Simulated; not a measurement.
Someone meant to run B3LYP/def2-SV(P) on C₂H₉InN (SMILES [CH3][In+]([CH3])<-[NH3]), charge +1, singlet, at a GFN2-xTB geometry (such geometries of metal compounds can be far from the true shape) (core potentials on In).

Here is a job for the program.
Input:
```yaml
crystal:
  periodic: [false, false, false]
  atoms:
    - {symbol: In, position_ang: [0.01029216, 0.25808808, 0.06989038]}
    - {symbol: C, position_ang: [1.73797640, 0.84692082, -1.26039157]}
    - {symbol: H, position_ang: [2.61736320, 0.31016744, -0.90906612]}
    - {symbol: H, position_ang: [1.88244548, 1.92293075, -1.18576466]}
    - {symbol: H, position_ang: [1.47689291, 0.55587623, -2.27634374]}
    - {symbol: C, position_ang: [-1.69717134, 0.22996896, 1.54824413]}
    - {symbol: H, position_ang: [-2.56637048, -0.17166069, 1.03031352]}
    - {symbol: H, position_ang: [-1.87885657, 1.24785044, 1.88771495]}
    - {symbol: H, position_ang: [-1.40043788, -0.41034404, 2.37695452]}
    - {symbol: N, position_ang: [-0.08325956, -2.14434856, -0.57701847]}
    - {symbol: H, position_ang: [-0.74633417, -2.31444460, -1.33208764]}
    - {symbol: H, position_ang: [-0.36877472, -2.74357612, 0.19645205]}
    - {symbol: H, position_ang: [0.81774317, -2.49401433, -0.90078781]}
basis:
  gaussian:
    orbitals: def2-SV_P_.json
hamiltonian:
  xc: b3lyp
total_charge: 1
accuracy: tight
```
The basis file holds def2-SV(P) in the JSON format of the Basis Set Exchange.

The log (banner, timings and long lists left out):

```
Error: YAML parse error: error: line 23 column 1: unknown variant `tight`, expected one of low, medium, high
  --> <input>:23:1
   |
21 |   xc: b3lyp
22 | total_charge: 1
23 | accuracy: tight
   | ^ unknown variant `tight`, expected one of low, medium, high
```

**Question.** Diagnose this run.

**Answer.** accuracy has a value that isn't offered. The program stops before any SCF cycle: `Error: YAML parse error: error: line 23 column 1: unknown variant 'tight', expected one of low, medium, high`. Mend: low, medium or high.
```diff
 total_charge: 1
-accuracy: tight
```
The mended run converges to -326.23445 Eh.
